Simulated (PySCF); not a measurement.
An unknown shows these calculated signals:

¹H NMR (400 MHz, computed): δ 5.17 (s, 3H), 4.57 (m, 1H), 4.02 (m, 1H), 2.32 (m, 1H), 2.01 (m, 1H), 1.19 (m, 1H), 0.74 (m, 1H), 0.68 (br s, 2H).

¹³C{¹H} NMR (computed): δ 174.9 (C), 66.0 (CH2), 30.7 (CH2), 20.6 (CH2).

Level of theory: σ from GIAO-PBE0/pcSseg-1, geometry: GFN2-xTB, in PySCF 2.14.0 with density-fitted response routines (a single conformation, averaged over atoms made equivalent by symmetry, fast rotation or ring inversion, non-relativistic, in vacuum).

δ = σ(ref) − σ, references computed at the same level: TMS for ¹H and ¹³C.

Question: Which of these does the molecule contain: an amide, an ester, a Si–H bond, an OH group, a (CH3)2CH unit, an NH or NH2 group?

Answer: 
- An amide: no.
- An ester: yes (δC 174.9).
- A Si–H bond: yes (δH 5.17 (s)).
- An OH group: no.
- A (CH3)2CH unit: no.
- An NH or NH2 group: yes (δH 0.68 (br s)).

The data belong to SMILES N[Si@@]1(O[SiH3])CCOC(=O)C1, C$_{4}$H$_{11}$NO$_{3}$Si$_{2}$; they needn't prove each group on their own.

Carbon signals by region: 1 in the far downfield region (above 160 ppm), 1 at 50–100 ppm, 2 below 50 ppm. Above 160 ppm: 174.9, ester carbonyl carbon.

OH and NH positions are those of a molecule without intermolecular hydrogen bonds; in solution they move with solvent, concentration and temperature, and exchange usually removes their couplings. Shifts are as computed. Against solution values, carbons near 30 ppm lie about +3 ppm off and those near 130 ppm about +5 ppm. Of 1309 compounds with measured shifts, 239 miss one by over three times the rms of a fit or turn the order of signals round; such compounds aren't used in these exercises. Multiplicities follow the n + 1 count of equivalent neighbours, as no J values were calculated; m marks all less simple cases, F and P coupling included.

Timing: the PBE0/pcSseg-1 NMR shielding run behind this (21 atoms in its input) took 55 s of wall time on one thread of Arm Neoverse V2, with a peak memory of 1.1 GiB. The host was shared, so the time is rough.
